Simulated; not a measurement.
Task: Coulomb parameter of the 4f shell of the holmium ion Ho+ in the model configuration [Xe] 4f9.5 5d1.5 6s1, as a second difference U = [E(n + 0.25) + E(n - 0.25) - 2 E(n)] / (0.25)^2 with all orbitals relaxed. "Bare": the charge of the atom changes with n. "Screened": the 5d shell takes up the change at fixed total charge, which measures U(4f,4f) + U(5d,5d) - 2 U(4f,5d). Method: Dirac Kohn-Sham, LDA (Slater exchange, Perdew-Wang correlation), spin-unpolarised, spherical densities, point nucleus; open shells are shared between the two j in proportion to 2j + 1; computed with a radial shooting solver on a logarithmic mesh with Libxc functionals. Estimate both.

Result: U(bare) = 16.480 eV, U(screened by 5d) = 5.653 eV, against the Slater integral F0(4f,4f) = 32.602 eV with frozen orbitals.

Timing: 5 timed runs behind this took 0.16 to 0.2 s of wall time each (median 0.18 s), on one thread (processor not recorded).
